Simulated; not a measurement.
Results of a calculation; reference values are marked as such.
Question: Numerical settings for neutral bohrium, [Rn] 5f14 6d5 7s2. Level of theory: Dirac Kohn-Sham, BLYP, spin-unpolarised, spherical densities, finite nucleus; open shells fill j = l - 1/2 first; Fermi nuclear charge, rms radius 5.97 fm (estimated from 0.836 A^(1/3) + 0.57 fm) (a radial shooting solver on a logarithmic mesh with Libxc functionals). The defaults (mesh step 0.008 in ln r, mesh end at 40 bohr or more with all orbitals vanishing there, Anderson mixing 0.5 over 9 steps, residual threshold near 1e-9 with the energy settled to 1e-9 hartree or 1e-11 of itself, here a cap of 75 iterations) give E = -41794.410 hartree and 6d5/2 at -3.308 eV in 15 iterations. Run on one thread of a shared host, so times are rough (Arm Neoverse N1): 0.29 s of CPU time, 0.29 s wall, 15 iterations on 2440 mesh points. One setting is changed at a time: mesh step in ln r 0.08; mesh step in ln r 0.012; mesh step in ln r 0.2; mesh end (bohr) 20; mesh end (bohr) 1; residual threshold 0.01; residual threshold 0.1; mixing 0.05; linear mixing, mixing 1; linear mixing, mixing 0.8; mixing history 2; iteration cap 2. Which runs fail to converge, and which converge to a wrong energy?

Answer: Not converged within the cap: mesh step in ln r 0.08; mesh step in ln r 0.2; linear mixing, mixing 1; linear mixing, mixing 0.8; iteration cap 2. Settled on a wrong energy, with an occupied level pushed above zero by the early mesh end: mesh end (bohr) 1 (+511 hartree). Apart from these: no run marked as converged misses the energy by more than 1 mhartree.
